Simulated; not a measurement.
`BC1(F)CC1` + `C[SiH2]B[SiH3]` → `B[SiH2]B[SiH2]C` + `FC1CC1`  (formal exchange of groups at a B–C bond)

Gas-phase electronic energies from the program, PBE0-D4/def2-TZVP geometries. CBS: MP2 limit from def2 TZ/QZ plus the TZ coupled-cluster correction, frozen cores. Each species was taken in one conformer, which may not be the lowest.

```
             level  ΔE (kJ/mol)
     HF/def2-TZVPP         46.0
CCSD(T)/def2-TZVPP         41.2
```

Q: What does CCSD(T)/CBS give? (Estimate.)

A: Computed: +41.9 kJ/mol. The listed levels differ from it by 4.1, -0.7 kJ/mol.

Largest T1 diagnostic among the species: 0.015.

CCSD(T)/CBS has its own doubt, a few kJ/mol and more with outer-core shells, so smaller differences from it don't rank the levels.

Wall times of runs on species here: CCSD(T)/def2-TZVPP single point (4 runs), 25 s to 9.3 min each. They ran on 2 to 4 threads of various AMD EPYC and Arm Neoverse processors (where recorded). Some shared hosts; development build.
